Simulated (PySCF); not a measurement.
# [Tm(ox)]+ at several levels of theory

Computed with PySCF 2.14.0 (density fitting, no spin-orbit coupling) at the geometry relaxed with PBE0:

```xyz
7
[Tm(ox)]+ (singlet in the valence; each metal's 4f electrons, 12 of them, lie in its core potential, out of spins and levels)
Tm    0.0000    0.0000   -0.6961
O     1.2470    0.0000    0.8172
O    -1.2470    0.0000    0.8172
C     0.7851    0.0000    2.1143
C    -0.7851    0.0000    2.1143
O     1.4541    0.0000    3.0805
O    -1.4541    0.0000    3.0805
```

| level | basis | state | HOMO (eV) | gap (eV) | charge on Tm1 (e) | population of f-type functions on Tm1 (polarisation alone where 4f lies in the core) | dipole about the centre of mass (D) | largest force component (eV/Å) |
| --- | --- | --- | --- | --- | --- | --- | --- | --- |
| PBE0 | Tm lcecp-1-SVP with ECP58, O def2-SVP, C def2-SVP | singlet | -12.21 | 3.88 | 1.51 | 0.06 | 10.89 | 0.01 |
| PBE0 | Tm lcecp-1-TZVP with ECP58, O def2-TZVP, C def2-TZVP | singlet | -12.18 | 3.88 | 1.73 | 0.06 | 11.27 | 0.44 |

In the lcecp rows the 4f levels are missing from HOMO and gap, and the state counts the valence alone.

Charges are Mulliken's, which hang on the basis. The relaxation used the grid (50, 194), these runs (75, 302) or, all-electron (x2c bases, spin-free X2C Hamiltonian), (99, 590).

Question: A further run in the first row's basis gives HOMO (eV) -14.45, gap (eV) 8.25, charge on Tm1 (e) 1.55, population of f-type functions on Tm1 (polarisation alone where 4f lies in the core) 0.06, dipole about the centre of mass (D) 11.61, largest force component (eV/Å) 0.10. Which level was it?
A. M06-L
B. wB97X

Answer: B. The others give HOMO -10.94 eV (M06-L).

In the first row's basis the gap widens with exact exchange: 2.9 eV for M06-L (none); 3.9 eV for PBE0 (a fixed share); 8.2 eV for wB97X (rising or full at long range).

An lcecp potential fixes the number of 4f electrons, so in runs with it no electron can move into or out of that shell.

Run times: 4 timed runs behind this (inputs of 7 atoms) took 9.3 to 24 s of wall time each, on 2 threads of Arm Neoverse V1. The hosts were shared with other jobs, which can slow a run.
